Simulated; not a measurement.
A set of 12 reactions (hydrogenolysis), with CCSD(T)/CBS values in kJ/mol:

```
                                               reaction     ΔE
               `C[C@H]1C[C@@H]1S` + H₂ → `CC1CC1` + H₂S  -61.4
                    `NB(O)[TeH]` + H₂ → `OB[TeH]` + NH₃   76.1
 `CO[SiH](F)S[SiH2]Cl` + H₂ → `CO[SiH2]F` + `S[SiH2]Cl`   54.2
               `O[BH][AlH2]` + H₂ → `[BH2][AlH2]` + H₂O  111.2
                `FC1=CB1[SiH3]` + H₂ → `FC1=CB1` + SiH₄  -21.3
                          `[Cl][K]` + H₂ → `[KH]` + HCl  258.5
                    `C#CCC[SiH3]` + H₂ → `C#CCC` + SiH₄  -30.9
         `B[CH2][AlH][CH3]` + H₂ → `B[CH2][AlH2]` + CH₄  -20.7
       `OC(F)(F)[SiH2]Cl` + H₂ → `OC(F)(F)[SiH3]` + HCl   72.4
`O[SiH](F)[SiH](Cl)Cl` + H₂ → `O[SiH](F)[SiH2]Cl` + HCl   78.1
                `CCCCC(C=O)CC` + H₂ → `CCCCCCC` + `C=O`  -25.4
               `C[CH2][Ge][F]` + H₂ → `[F][GeH]` + `CC`  -17.2
```

Gas-phase electronic energies from the program, PBE0-D4/def2-TZVP geometries. CCSD(T)/CBS adds triple-zeta CCSD(T) − MP2 to the extrapolated MP2 energy (def2 sets, frozen cores). This one scheme is used for every species. Functionals use def2-TZVPP. B3LYP here is the variant with VWN-RPA as its local correlation; programs differ in this. Elements past krypton have def2 core potentials. For Ge, K, Te outer-core shells are correlated without core-valence functions, which leaves a few kJ/mol of doubt a bond. Scalar relativity is left out up to krypton. Each species was taken in one conformer, which may not be the lowest.

(1) Give the mean, mean absolute and largest difference (level minus CCSD(T)/CBS, kJ/mol) for: PBE0-D4, ωB97X-V, ωB97M-V, B2PLYP, r2SCAN, PBE0, B3LYP, HF/def2-TZVPP, MP2/def2-TZVPP, SCS-MP2/def2-TZVPP, CCSD(T)/def2-TZVPP, HF/def2-QZVPP, MP2/def2-QZVPP, CCSD/CBS(def2). (An estimate is asked.)

The largest T1 diagnostic in the set is 0.017, for `[KH]` (customary mark 0.02).

CCSD(T)/CBS is a level of theory with its own doubt, and the functionals carry their triple-zeta basis error, so these figures describe this set and don't rank the functionals.

Results:

(1) The program gave:
| level | mean | mean absolute | largest |
| --- | --- | --- | --- |
| PBE0-D4 | -1.2 | 2.9 | -14.5 |
| ωB97X-V | -2.7 | 3.4 | -9.0 |
| ωB97M-V | -1.5 | 3.5 | -13.6 |
| B2PLYP | -5.9 | 6.9 | -11.6 |
| r2SCAN | 1.4 | 2.7 | 8.8 |
| PBE0 | -6.2 | 6.6 | -13.8 |
| B3LYP | -11.2 | 12.0 | -20.9 |
| HF/def2-TZVPP | -22.2 | 22.2 | -37.2 |
| MP2/def2-TZVPP | 3.8 | 3.8 | 6.9 |
| SCS-MP2/def2-TZVPP | -2.8 | 3.3 | -6.6 |
| CCSD(T)/def2-TZVPP | -3.9 | 4.3 | -12.9 |
| HF/def2-QZVPP | -22.2 | 22.2 | -38.0 |
| MP2/def2-QZVPP | 6.1 | 6.1 | 10.5 |
| CCSD/CBS(def2) | -4.5 | 4.6 | -6.8 |

Wall-clock times of runs on species here (2 to 25 atoms): PBE0-D4/def2-TZVPP single point (34 runs), 0.05 to 8.5 s each on 2 to 4 threads, plus one NVIDIA H100 GPU for 3 of the runs; wB97M-V/def2-TZVPP single point (34 runs), 0.15 to 23 s each on 2 to 4 threads, plus one NVIDIA H100 GPU for 3 of the runs; PBE0-D4/def2-TZVP relaxation (34 runs), 0.15 s to 2.8 min each on 2 to 4 threads, plus one NVIDIA H100 GPU for 3 of the runs; CCSD(T)/def2-TZVPP single point (34 runs), 0.1 s to 8 min each on 2 to 4 threads, plus one NVIDIA H100 GPU for 3 of the runs. They ran on various AMD EPYC, Arm Neoverse and Intel Xeon processors (where recorded). Some hosts and some GPUs were shared, so the times are rough. The program was a development build.
